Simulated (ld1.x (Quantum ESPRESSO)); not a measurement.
Fr TM: all-electron and pseudo phase curves

- Element: Fr
- Generator: ld1.x (Quantum ESPRESSO) 7.5
- Type: norm-conserving Troullier–Martins (Kleinman–Bylander form)
- Functional: PBEsol
- Relativity: scalar-relativistic
- Frozen core: [Rn]
- Valence charge: 1
- Reference configuration: 6d0 7s0 7p1
- Partial waves: 7s (bound, empty): rc 4.38 bohr; 7p (bound): rc 4.94 bohr; 6d (bound, empty): rc 5.12 bohr
- Local potential: all-electron potential smoothed inside 3.50 bohr (lloc = -2)
- Core correction: none

The phase is arctan(r·u′/u) with u = r·R(r), unwrapped; energies in Ry, scanned from -2 to 5 Ry. A pole is an energy at which the radial function vanishes at the test radius. The pseudo phase is shifted by a multiple of π to meet the all-electron one at the reference energy, and phase errors are pseudo minus all-electron; the curves can meet again beyond the range given. Levels narrower than the energy grid can be missing from the lists of poles. n/a: not evaluated, since a narrow level or a reset projector energy made the automatic matching unsafe.

| channel | radius (bohr) | reference energy (Ry) | poles, all-electron | poles, pseudo | unbroken range about the reference energy with phases within 0.05 rad | phase error 1 Ry above the reference energy (rad) |
| --- | --- | --- | --- | --- | --- | --- |
| s | 5.56 | -0.21 | 0.12, 2.03, 4.88 | 0.04, 0.22, 1.99, 4.06 | below 0.0 | -2.965 |
| p | 5.56 | -0.09 | 0.63, 2.74 | 0.23, 0.93, 2.82 | n/a | n/a |
| d | 5.56 | -0.07 | 0.12, 1.56, 3.92 | 0.12, 1.64, 3.88 | below 0.6 | +0.080 |

Phases in the d channel:

```
E (Ry)  all-electron  pseudo
 -2.00         1.442   1.442
 -1.52         1.422   1.422
 -1.04         1.389   1.389
 -0.56         1.313   1.313
 -0.08        -0.143  -0.143
  0.40        -1.850  -1.837
  0.88        -4.218  -4.106
  1.36        -4.659  -4.639
  1.84        -4.775  -4.755
  2.32        -4.969  -4.905
  2.80        -7.418  -7.213
  3.28        -7.763  -7.758
  3.76        -7.837  -7.840
  4.24        -7.887  -7.895
  4.72        -7.953  -7.983
```

Time and hardware: the run behind this took 2.9 s of wall time on one thread (processor not recorded).
